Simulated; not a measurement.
# Ligand exchange: GeH3Cl + AlF3 → GeH3F + AlClF2

Species: GeH3Cl (chlorogermane) `[Cl][GeH3]`, singlet; AlF3 `[F][Al]([F])[F]`, singlet; GeH3F (fluorogermane) `[F][GeH3]`, singlet; AlClF2 `[F][Al]([F])[Cl]`, singlet. The partners trade Cl for F: Ge–Cl and Al–F bonds give way to Ge–F and Al–Cl.

Shapes, held fixed at every level: PBE0-D4/def2-TZVP. Programs: an electronic-structure code. Electronic energies: no zero-point or thermal term.

(1) Estimate ΔE of this reaction.

Results:

(1) The highest level, CCSD(T)/def2-TZVPP, gives ΔE = +38.2 kJ/mol; the levels span +26.6 to +40.6. The column of differences is taken from that level and isn't an error. No measured value is set beside it here. Relativity is left out for Ge unless named. Correlated rows may include outer-core shells of Ge, which these sets cover unevenly. Core time is wall time times threads, on shared x86 and Arm servers, and rough.

```json
{"level": "HF/def2-SVP", "kind": "Hartree–Fock", "ΔE (kJ/mol)": "+26.6", "less CCSD(T)/def2-TZVPP": "-11.6", "core time (sum over the molecules)": "–"}
{"level": "B3LYP-D4/def2-TZVPP", "kind": "global hybrid", "ΔE (kJ/mol)": "+35.6", "less CCSD(T)/def2-TZVPP": "-2.6", "core time (sum over the molecules)": "17 s"}
{"level": "PBE0-D4/def2-TZVPP", "kind": "global hybrid", "ΔE (kJ/mol)": "+35.6", "less CCSD(T)/def2-TZVPP": "-2.6", "core time (sum over the molecules)": "14 s"}
{"level": "wB97X-V/def2-TZVPP", "kind": "range-separated hybrid", "ΔE (kJ/mol)": "+32.3", "less CCSD(T)/def2-TZVPP": "-5.9", "core time (sum over the molecules)": "31 s"}
{"level": "B2PLYP/def2-TZVPP", "kind": "double hybrid", "ΔE (kJ/mol)": "+36.6", "less CCSD(T)/def2-TZVPP": "-1.6", "core time (sum over the molecules)": "22 s"}
{"level": "MP2/def2-TZVPP", "kind": "perturbation theory", "ΔE (kJ/mol)": "+40.6", "less CCSD(T)/def2-TZVPP": "+2.4", "core time (sum over the molecules)": "–"}
{"level": "CCSD(T)/def2-TZVPP", "kind": "coupled cluster or CI", "ΔE (kJ/mol)": "+38.2", "less CCSD(T)/def2-TZVPP": "0.0", "core time (sum over the molecules)": "96 s"}
```

Time and hardware: 27 timed runs behind this (inputs of 4 to 5 atoms) took 0.35 to 36 s of wall time each (median 1.9 s), on 2 to 4 threads of AMD EPYC 9R45 or Arm Neoverse V1 (where recorded). For example: CCSD(T)/def2-SVP single point (4 runs), 0.35 to 1.4 s each; B3LYP-D4/def2-TZVPP single point (4 runs), 0.45 to 2.2 s each; wB97X-V/def2-TZVPP single point (4 runs), 0.75 to 5.5 s each; PBE0-D4/def2-TZVP vibrational analysis (3 runs), 12 to 36 s each. This isn't a like-for-like benchmark. Some hosts were shared, so the times are rough. The program was a development build.
